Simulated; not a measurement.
The numbers below are computed, except where a source is named.
Problem. Excited configurations of No3+: one electron is placed in a higher orbital outside [Rn] 5f12. The ground configuration is [Rn] 5f13. Code: a radial shooting solver on a logarithmic mesh with Libxc functionals. Model: scalar-relativistic Kohn-Sham, PBE, spin-unpolarised, spherical densities, point nucleus. Excitation = E - E(ground); binding = E(ion) - E, where the ion is the core of charge +4; n* = 4/sqrt(2 binding) in atomic units, and the quantum defect is n - n*.

outer orbital  excitation (eV)  binding (eV)     n*  quantum defect  eigenvalue (eV)  <r> (bohr)
6d                      14.808        30.453  2.674           3.326          -25.393       2.193
7s                      13.988        31.273  2.638           4.362          -27.351       2.768
7p                      22.340        22.921  3.082           3.918          -19.981       3.502
7d                      30.021        15.240  3.779           3.221          -13.330       4.832
7f                      36.077         9.185  4.868           2.132           -7.982       7.584

Estimate the row for 6f.

Solution. excitation (eV) 31.329; binding (eV) 13.933; n* 3.953; quantum defect 2.047; eigenvalue (eV) -11.647; <r> (bohr) 4.374. The Delta-SCF ionisation energy is 45.261 eV (NIST Atomic Spectra Database: 41.5 eV, semi-empirical). Self-interaction in the functional shifts the binding energies and quantum defects, so they are the method's values and not measured ones. Spin polarisation and multiplet splitting are left out, so open shells lie too high by an amount that depends on their filling. Spin-orbit splitting is averaged out at the scalar-relativistic level.

Beside tabulated values, note that spin-unpolarised runs miss the spin-polarisation part of the exchange energy of open shells, and scalar-relativistic runs lack spin-orbit coupling.

Timing: 8 timed runs behind this took 0.11 to 0.12 s of wall time each (median 0.11 s), on one thread (processor not recorded).
